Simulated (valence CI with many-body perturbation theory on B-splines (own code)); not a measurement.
# E1 transitions of Md⁷⁰⁺

Method: valence CI with perturbative core correlation (CI+MBPT): three valence electrons over a frozen Dirac-Fock core [Ar] 3d10, a basis of 11 s, 11 p, 9 d, 7 f, 5 g, 2 h, 1 i functions for each j, with the one-electron correlation potential Σ1 (screened to all orders), the two-electron term Σ2, the three-electron term Σ3, Breit, model QED; selected single and double excitations, second order for the rest (own B-spline code, finite nucleus).

No measured spectrum was set against this ion. As an estimate, large intervals hold to a few tenths of a per cent, small ones and those within an open d or f shell to about a per cent.

Lines 201 to 250 of 280 in falling wavelength, among levels below 1807.3 eV, chosen from the strongest by gf and those to the six lowest levels. Wavelengths and rates use the calculated energies. Electric multipoles are in the length gauge, E1 and E2 with the static RPA response of the core. Weak lines are less certain than strong ones. Lines between different terms over intervals too small for the method are left out, as are lines whose strength nearly cancels. The highest levels of a list are the least certain.

Levels are named by their leading jj configuration (3d3/2^4 stands for four electrons in 3d with j = 3/2), which in mixed levels can hold well under half, so a name can repeat and another be missing. Letters in brackets count levels of one name in rising energy.

```
λ vac (Å)                          Upper                       Lower   A (s⁻¹)  log gf  Branch %
    15.68         (4s 4p1/2 4d3/2) J=1/2          (4s 4p1/2^2) J=1/2  1.38e+13    0.01      99.2
    15.68             (4s 4d3/2^2) J=3/2      (4s 4p1/2 4d3/2) J=5/2  8.55e+11   -0.90       3.9
    15.67             (4s 4d3/2^2) J=1/2      (4s 4p1/2 4d3/2) J=1/2  9.07e+12   -0.18      38.2
    15.67  (4p1/2 4p3/2 4d3/2) J=1/2 [b]       (4p1/2^2 4p3/2) J=3/2  1.19e+13   -0.06      67.8
    15.63     (4s 4p3/2 4d3/2) J=3/2 [a]  (4s 4p1/2 4p3/2) J=3/2 [a]  8.98e+12    0.12      79.5
    15.63             (4s^2 4d3/2) J=3/2          (4s^2 4p1/2) J=1/2  1.50e+13    0.34      99.8
    15.62     (4s 4p3/2 4d3/2) J=1/2 [a]  (4s 4p1/2 4p3/2) J=3/2 [a]  9.54e+12   -0.16      94.8
    15.62     (4s 4p3/2 4d3/2) J=1/2 [b]      (4s 4p1/2 4p3/2) J=1/2  1.13e+13   -0.08      46.3
    15.61     (4s 4p3/2 4d3/2) J=5/2 [a]  (4s 4p1/2 4p3/2) J=3/2 [a]  4.75e+12    0.02      36.2
    15.60     (4s 4p3/2 4d3/2) J=5/2 [b]  (4s 4p1/2 4p3/2) J=3/2 [b]  8.18e+12    0.25      33.9
    15.60     (4s 4p1/2 4d3/2) J=3/2 [b]          (4s 4p1/2^2) J=1/2  1.68e+13    0.39      99.4
    15.56     (4s 4p3/2 4d3/2) J=1/2 [b]  (4s 4p1/2 4p3/2) J=3/2 [b]  7.85e+11   -1.24       3.2
    15.51          (4p1/2^2 4f5/2) J=5/2  (4s 4p1/2 4p3/2) J=3/2 [b]  1.16e+10   -2.60       0.9
    15.47             (4s 4d3/2^2) J=5/2      (4s 4p1/2 4d3/2) J=5/2  1.05e+13    0.35      42.3
    15.43     (4s 4p1/2 4f5/2) J=5/2 [b]          (4s^2 4p3/2) J=3/2  7.84e+09   -2.77       0.8
    15.42         (4s 4p1/2 4f5/2) J=3/2          (4s^2 4p3/2) J=3/2  5.62e+10   -2.10       4.7
    15.42             (4s 4d3/2^2) J=3/2  (4s 4p1/2 4d3/2) J=3/2 [a]  1.06e+13    0.18      48.2
    15.40     (4s 4p3/2 4d3/2) J=3/2 [b]      (4s 4p1/2 4p3/2) J=5/2  3.50e+10   -2.30       0.2
    15.26     (4s 4p3/2 4d3/2) J=5/2 [b]      (4s 4p1/2 4p3/2) J=5/2  4.25e+11   -1.05       1.8
    15.22             (4s 4d3/2^2) J=5/2  (4s 4p1/2 4d3/2) J=3/2 [a]  4.39e+11   -1.04       1.8
    15.18          (4p1/2^2 4f5/2) J=5/2      (4s 4p1/2 4p3/2) J=5/2  2.60e+10   -2.27       2.0
    15.13     (4s 4p3/2 4d3/2) J=3/2 [b]  (4s 4p1/2 4p3/2) J=3/2 [a]  1.23e+11   -1.77       0.6
    15.01     (4s 4p3/2 4d3/2) J=5/2 [b]  (4s 4p1/2 4p3/2) J=3/2 [a]  3.35e+09   -3.17       0.0
    14.97     (4s 4p3/2 4d3/2) J=1/2 [b]  (4s 4p1/2 4p3/2) J=3/2 [a]  4.15e+08   -4.55       0.0
    14.93          (4p1/2^2 4f5/2) J=5/2  (4s 4p1/2 4p3/2) J=3/2 [a]  2.56e+09   -3.29       0.2
    14.79         (4s 4p1/2 4f7/2) J=5/2          (4s^2 4p3/2) J=3/2  3.51e+08   -4.16       0.0
    14.54          (4p1/2^2 4f7/2) J=7/2      (4s 4p1/2 4p3/2) J=5/2  1.88e+09   -3.32       0.3
    14.32     (4s 4p3/2 4d5/2) J=5/2 [a]  (4s 4p1/2 4p3/2) J=3/2 [b]  4.76e+10   -2.06       1.7
    14.16     (4s 4p3/2 4d5/2) J=3/2 [a]  (4s 4p1/2 4p3/2) J=3/2 [b]  1.30e+11   -1.81       4.9
    14.03     (4s 4p3/2 4d5/2) J=5/2 [a]      (4s 4p1/2 4p3/2) J=5/2  1.04e+11   -1.73       3.6
    13.91     (4s 4p3/2 4d5/2) J=7/2 [a]      (4s 4p1/2 4p3/2) J=5/2  2.80e+11   -1.19      11.3
    13.89         (4s 4p3/2 4d5/2) J=1/2  (4s 4p1/2 4p3/2) J=3/2 [b]  1.96e+11   -1.95       9.4
    13.88     (4s 4p3/2 4d5/2) J=3/2 [a]      (4s 4p1/2 4p3/2) J=5/2  2.46e+09   -3.55       0.1
    13.84         (4s 4p1/2 4d5/2) J=3/2          (4s 4p1/2^2) J=1/2  5.00e+11   -1.24      25.4
    13.82     (4s 4p3/2 4d5/2) J=5/2 [a]  (4s 4p1/2 4p3/2) J=3/2 [a]  6.84e+08   -3.93       0.0
    13.79     (4s 4p3/2 4d5/2) J=3/2 [b]  (4s 4p1/2 4p3/2) J=3/2 [b]  2.18e+08   -4.60       0.0
    13.72     (4s 4p3/2 4d5/2) J=7/2 [b]      (4s 4p1/2 4p3/2) J=5/2  3.51e+10   -2.10       0.3
    13.72     (4s 4p3/2 4d5/2) J=5/2 [b]  (4s 4p1/2 4p3/2) J=3/2 [b]  7.95e+10   -1.87       0.7
    13.67     (4s 4p3/2 4d5/2) J=3/2 [a]  (4s 4p1/2 4p3/2) J=3/2 [a]  6.47e+10   -2.14       2.5
    13.53     (4s 4p3/2 4d5/2) J=3/2 [b]      (4s 4p1/2 4p3/2) J=5/2  5.66e+10   -2.21       0.5
    13.46     (4s 4p3/2 4d5/2) J=5/2 [b]      (4s 4p1/2 4p3/2) J=5/2  5.76e+10   -2.03       0.5
    13.41         (4s 4p3/2 4d5/2) J=1/2  (4s 4p1/2 4p3/2) J=3/2 [a]  4.38e+09   -3.63       0.2
    13.33     (4s 4p3/2 4d5/2) J=3/2 [b]  (4s 4p1/2 4p3/2) J=3/2 [a]  9.80e+09   -2.98       0.1
    13.26     (4s 4p3/2 4d5/2) J=5/2 [b]  (4s 4p1/2 4p3/2) J=3/2 [a]  4.43e+10   -2.15       0.4
    11.08  (4p1/2 4p3/2 4d3/2) J=5/2 [a]          (4s^2 4p3/2) J=3/2  2.02e+08   -4.65       0.0
    11.04  (4p1/2 4p3/2 4d3/2) J=3/2 [a]          (4s^2 4p3/2) J=3/2  2.03e+08   -4.83       0.0
    11.04  (4p1/2 4p3/2 4d3/2) J=1/2 [a]          (4s^2 4p3/2) J=3/2  1.76e+07   -6.19       0.0
    10.92          (4p1/2^2 4d3/2) J=3/2          (4s^2 4p1/2) J=1/2  3.95e+09   -3.55       1.2
    10.79  (4p1/2 4p3/2 4d3/2) J=3/2 [b]          (4s^2 4p3/2) J=3/2  4.70e+09   -3.48       0.0
    10.77  (4p1/2 4p3/2 4d3/2) J=5/2 [b]          (4s^2 4p3/2) J=3/2  6.87e+09   -3.14       0.0
```

Cost: the run behind this needed 98 s on one thread of Arm Neoverse V2. The host was shared with other jobs.
